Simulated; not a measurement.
## Nudged elastic band run: BCl2H4N

Input:

```yaml
crystal:
  periodic: [false, false, false]
  atoms:
    - { symbol: B, position_ang: [0.099787, -0.703309, 0.157643] }
    - { symbol: "N", position_ang: [0.017884, -0.273556, 1.486571] }
    - { symbol: H, position_ang: [-0.855587, -0.278276, 2.008899] }
    - { symbol: H, position_ang: [0.830321, 0.052055, 2.005927] }
    - { symbol: Cl, position_ang: [1.660978, -0.674532, -0.690917] }
    - { symbol: Cl, position_ang: [-1.359657, -1.266284, -0.685743] }
    - { symbol: H, position_ang: [-0.665323, 3.166445, 1.25383] }
    - { symbol: H, position_ang: [-0.518803, 2.431258, 1.194191] }
basis:
  gaussian: { orbitals: "6-31G*" }
hamiltonian:
  xc: pbe
  dispersion: d4
neb:
  order_check: false
  images: 7
  f_tol: 0.05
  max_iterations: 60
  spring: 0.1
  final_atoms:
    - { symbol: B, position_ang: [-0.01855788, 0.44465936, 0.05536671] }
    - { symbol: "N", position_ang: [-0.1694835, 0.33130336, 1.68290292] }
    - { symbol: H, position_ang: [-0.29263652, -0.65652441, 1.95181424] }
    - { symbol: H, position_ang: [0.67323777, 0.68981375, 2.15429291] }
    - { symbol: Cl, position_ang: [1.4970653, -0.55188907, -0.32135761] }
    - { symbol: Cl, position_ang: [-1.59793853, -0.27675857, -0.59059249] }
    - { symbol: H, position_ang: [0.10853676, 1.61453562, -0.21405775] }
    - { symbol: H, position_ang: [-0.9906234, 0.85866095, 2.01203207] }
  initial_path:
    images:
      - { positions_ang: [[0.099787, -0.703309, 0.157643], [0.017884, -0.273556, 1.486571], [-0.855587, -0.278276, 2.008899], [0.830321, 0.052055, 2.005927], [1.660978, -0.674532, -0.690917], [-1.359657, -1.266284, -0.685743], [-0.665323, 3.166445, 1.25383], [-0.518803, 2.431258, 1.194191]] }
      - { positions_ang: [[0.07786807, -0.55777865, 0.1323086], [0.01022171, -0.16480407, 1.59867843], [-0.8656017, -0.21691147, 2.12881107], [0.83680002, 0.16739234, 2.11183735], [1.65446828, -0.56856243, -0.72900652], [-1.41633371, -1.01681564, -0.73512175], [-0.60707978, 2.69413719, 1.01916399], [-0.4807429, 2.11714373, 1.20372983]] }
      - { positions_ang: [[0.05594914, -0.4122483, 0.10697419], [0.00255943, -0.05605213, 1.71078586], [-0.87561639, -0.15554694, 2.24872314], [0.84327903, 0.28272968, 2.21774771], [1.64795855, -0.46259285, -0.76709604], [-1.47301042, -0.76734727, -0.7845005], [-0.54883655, 2.22182938, 0.78449798], [-0.44268279, 1.80302945, 1.21326866]] }
      - { positions_ang: [[0.03403021, -0.26671796, 0.08163979], [-0.00510286, 0.0526998, 1.82289329], [-0.88563109, -0.09418241, 2.36863521], [0.84975805, 0.39806702, 2.32365806], [1.64144883, -0.35662328, -0.80518556], [-1.52968713, -0.51787891, -0.83387925], [-0.49059333, 1.74952157, 0.54983197], [-0.40462269, 1.48891518, 1.22280749]] }
      - { positions_ang: [[0.01211128, -0.12118761, 0.05630539], [-0.01276514, 0.16145173, 1.93500072], [-0.89564578, -0.03281789, 2.48854728], [0.85623707, 0.51340436, 2.42956841], [1.6349391, -0.25065371, -0.84327508], [-1.58636383, -0.26841054, -0.883258], [-0.43235011, 1.27721376, 0.31516596], [-0.36656259, 1.1748009, 1.23234632]] }
      - { positions_ang: [[0.00444399, 0.02027414, 0.05607072], [-0.05194473, 0.20391464, 1.87197627], [-0.74489346, -0.18874452, 2.35436402], [0.81048725, 0.55750671, 2.36074954], [1.60047065, -0.32596255, -0.71279572], [-1.58925751, -0.27049755, -0.81009162], [-0.29712839, 1.36154422, 0.18286003], [-0.52257779, 1.09576591, 1.42726776]] }
      - { positions_ang: [[-0.0032233, 0.16173588, 0.05583605], [-0.09112432, 0.24637755, 1.80895182], [-0.59414115, -0.34467115, 2.22018076], [0.76473742, 0.60160906, 2.29193066], [1.5660022, -0.40127139, -0.58231635], [-1.59215118, -0.27258456, -0.73692524], [-0.16190668, 1.44587469, 0.05055411], [-0.67859299, 1.01673093, 1.6221892]] }
      - { positions_ang: [[-0.01089059, 0.30319762, 0.05560138], [-0.13030391, 0.28884046, 1.74592737], [-0.44338883, -0.50059778, 2.0859975], [0.7189876, 0.6457114, 2.22311179], [1.53153375, -0.47658023, -0.45183698], [-1.59504486, -0.27467156, -0.66375887], [-0.02668496, 1.53020515, -0.08175182], [-0.8346082, 0.93769594, 1.81711064]] }
      - { positions_ang: [[-0.01855788, 0.44465936, 0.05536671], [-0.1694835, 0.33130336, 1.68290292], [-0.29263652, -0.65652441, 1.95181424], [0.67323777, 0.68981375, 2.15429291], [1.4970653, -0.55188907, -0.32135761], [-1.59793853, -0.27675857, -0.59059249], [0.10853676, 1.61453562, -0.21405775], [-0.9906234, 0.85866095, 2.01203207]] }
```

Launched with:

```bash
$ dft run input.yaml --threads 1 --pin off --max-ram 2048MiB --backend cpu --events-out ev --progress --plain --runs-dir out
```

Output, in part (warnings, iteration lines, the closing report on the highest movable image, with atoms numbered from 0):

```
NEB end point (image 0): max|allowed force component| = 2.811e-2 eV/Å (the criterion of neb.relax_end_points is 1.000e-2)
NEB end point (image 8): max|allowed force component| = 2.333e-2 eV/Å (the criterion of neb.relax_end_points is 1.000e-2)
NEB iter   1: max|band force component| = 7.418e0 eV/Å  barrier→ = 3.9581 eV  barrier← = 4.1471 eV  Δτ_max = 0.2000 Å  (234 SCF iters)
NEB iter   2: max|band force component| = 2.605e0 eV/Å  barrier→ = 2.3977 eV  barrier← = 2.5868 eV  Δτ_max = 0.2000 Å  (236 SCF iters)
NEB iter   3: max|band force component| = 1.152e1 eV/Å  barrier→ = 2.0371 eV  barrier← = 2.2261 eV  Δτ_max = 0.1000 Å  (218 SCF iters)
NEB iter   4: max|band force component| = 1.511e0 eV/Å  barrier→ = 1.6624 eV  barrier← = 1.8515 eV  Δτ_max = 0.2000 Å  (189 SCF iters)
NEB iter   5: max|band force component| = 2.028e0 eV/Å  barrier→ = 2.0989 eV  barrier← = 2.2879 eV  Δτ_max = 0.0859 Å  (203 SCF iters)
NEB iter   6: max|band force component| = 2.036e0 eV/Å  barrier→ = 2.0237 eV  barrier← = 2.2128 eV  Δτ_max = 0.0401 Å  (199 SCF iters)
NEB iter   7: max|band force component| = 1.402e0 eV/Å  barrier→ = 1.8907 eV  barrier← = 2.0798 eV  Δτ_max = 0.0848 Å  (190 SCF iters)
NEB iter   8: max|band force component| = 5.626e-1 eV/Å  barrier→ = 1.7482 eV  barrier← = 1.9373 eV  Δτ_max = 0.1085 Å  (186 SCF iters)
NEB iter   9: max|band force component| = 1.035e0 eV/Å  barrier→ = 1.5939 eV  barrier← = 1.7830 eV  CI = image 4  Δτ_max = 0.1517 Å  (182 SCF iters)
NEB iter  10: max|band force component| = 7.725e-1 eV/Å  barrier→ = 1.7944 eV  barrier← = 1.9834 eV  CI = image 4  Δτ_max = 0.1062 Å  (184 SCF iters)
NEB iter  11: max|band force component| = 2.683e-1 eV/Å  barrier→ = 1.7555 eV  barrier← = 1.9445 eV  CI = image 4  Δτ_max = 0.0271 Å  (188 SCF iters)
NEB iter  12: max|band force component| = 1.494e-1 eV/Å  barrier→ = 1.7499 eV  barrier← = 1.9389 eV  CI = image 4  Δτ_max = 0.0525 Å  (195 SCF iters)
NEB iter  13: max|band force component| = 5.020e-1 eV/Å  barrier→ = 1.7454 eV  barrier← = 1.9344 eV  CI = image 4  Δτ_max = 0.0263 Å  (195 SCF iters)
NEB iter  14: max|band force component| = 5.640e-2 eV/Å  barrier→ = 1.7456 eV  barrier← = 1.9347 eV  CI = image 4  Δτ_max = 0.0097 Å  (175 SCF iters)
NEB iter  15: max|band force component| = 2.237e-2 eV/Å  barrier→ = 1.7455 eV  barrier← = 1.9346 eV  CI = image 4  Δτ_max = 0.0000 Å  (342 SCF iters)
Total energy: -27263.70943093 eV, -1001.9228415808 hartree
Atom 0 at    -0.085695     0.185302     0.262718 Å, force    -0.005443    -0.012019     0.002554 eV/Å
Atom 1 at    -0.074912     0.217026     1.809205 Å, force     0.001247     0.004377    -0.022280 eV/Å
Atom 2 at    -0.863853    -0.226608     2.282463 Å, force     0.000821    -0.002582     0.003610 eV/Å
Atom 3 at     0.821202     0.036487     2.264856 Å, force    -0.000588    -0.002603     0.004914 eV/Å
Atom 4 at     1.534313    -0.120559    -0.491197 Å, force    -0.000481    -0.001839     0.001610 eV/Å
Atom 5 at    -1.552244    -0.599745    -0.458977 Å, force     0.005780     0.000114     0.003150 eV/Å
Atom 6 at    -0.302179     1.562717     0.041469 Å, force    -0.000869     0.007886    -0.005992 eV/Å
Atom 7 at    -0.267033     1.399180     1.019865 Å, force    -0.000468     0.006666     0.012433 eV/Å
Dipole moment:    -0.024748     0.209962     0.701147 e Å
```

The forces met the threshold. Neighbouring images differ by up to 1.4 eV, so the band resolves the path poorly. Another band between the same ends (7 images) ends at a top of the same energy, where a vibrational analysis finds 1 clearly imaginary mode. The orbitals stay closed-shell, which can raise the energy where a bond breaks towards radicals; this wasn't checked here.

Final band (atoms are numbered from 1 in the order of the input):

```
image  path coordinate (Å)  energy (eV)  H7–H8 (Å)  B1–H7 (Å)  N2–H8 (Å)
    0                 0.00         0.00       0.75       4.09       2.77
    1                 0.81         0.00       0.75       3.71       2.84
    2                 1.63         0.03       0.75       3.05       2.74
    3                 2.46         0.38       0.76       2.25       2.17
    4                 3.29         1.75       0.99       1.41       1.43
    5                 3.92         0.44       1.67       1.23       1.04
    6                 4.55        -0.10       2.35       1.21       1.03
    7                 5.18        -0.15       2.46       1.21       1.03
    8                 5.80        -0.19       2.60       1.21       1.03
```

Run time: 2.9 min on 1 thread of Intel(R) Xeon(R) Platinum 8488C (Sapphire Rapids), on a shared host, peak memory 0.14 GiB.
